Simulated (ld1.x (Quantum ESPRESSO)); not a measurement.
**An all-electron radial function and its pseudo partner (Cf)**

Columns: radius, all-electron u(r) and pseudo u(r) of the 6d shell (level -0.78 eV) of californium in the configuration [Xe] 4f14 5d10 5f10 6s2 6p6 6d0 7s2 7p0; PBEsol, scalar-relativistic, TM semilocal scheme, ld1.x (Quantum ESPRESSO) 7.5.

```tsv
r (bohr)	all-electron	pseudo
0.136	0.0135	-0.0006
0.272	-0.1232	-0.0050
0.408	0.0500	-0.0164
0.544	0.1865	-0.0370
0.680	0.1913	-0.0680
0.816	0.1093	-0.1090
0.952	-0.0055	-0.1582
1.088	-0.1207	-0.2129
1.224	-0.2221	-0.2696
1.360	-0.3051	-0.3245
1.496	-0.3701	-0.3747
1.632	-0.4191	-0.4176
1.768	-0.4548	-0.4520
1.904	-0.4798	-0.4776
2.040	-0.4963	-0.4952
2.176	-0.5062	-0.5058
2.312	-0.5109	-0.5108
2.448	-0.5118	-0.5118
2.584	-0.5098	-0.5098
2.720	-0.5057	-0.5057
2.856	-0.4999	-0.4999
2.992	-0.4930	-0.4930
3.128	-0.4852	-0.4852
3.264	-0.4768	-0.4768
3.400	-0.4678	-0.4678
3.536	-0.4584	-0.4584
```

(1) How many radial nodes do the two functions have?

(2) At about which radius was the pseudo-wave matched?

(3) Is the pseudo-wave norm-conserving?

Results:

(1) The all-electron 6d function has n − l − 1 = 3; the pseudo-wave has 0, since the states of the same l below it are removed with the core.

(2) 2.62 bohr. The columns agree to 0.0005 from 2.18 bohr on; several derivatives are matched, so the curves merge somewhat inside the radius.

(3) Yes: the TM semilocal scheme keeps the norm inside the radius equal to the all-electron one, which fixes the energy derivative of the logarithmic derivative at the level.

Cost: the run behind this took 2 s (wall time) on one thread (processor not recorded).
